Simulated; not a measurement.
S V, 12 electrons, occupied as [Ne] 4s2 (not the ground configuration). Method: non-relativistic Kohn-Sham, BLYP, spin-polarised, spherical densities, point nucleus; computed with a radial shooting solver on a logarithmic mesh with Libxc functionals.

Unscreened Slater integrals over Kohn-Sham orbitals (hartree). They are taken over the spin-up orbitals.

F0(4s,4s): 0.30521
F0(4s,2p): 0.43096
G1(4s,2p): 0.020156
F0(4s,2s): 0.42811
G0(4s,2s): 0.015479
F0(2p,2p): 2.0960
F2(2p,2p): 0.97202
F0(2p,2s): 1.9765
G1(2p,2s): 1.1691
F0(2s,2s): 1.8975

The run behind this needed 0.08 s of wall time on one thread (processor not recorded).
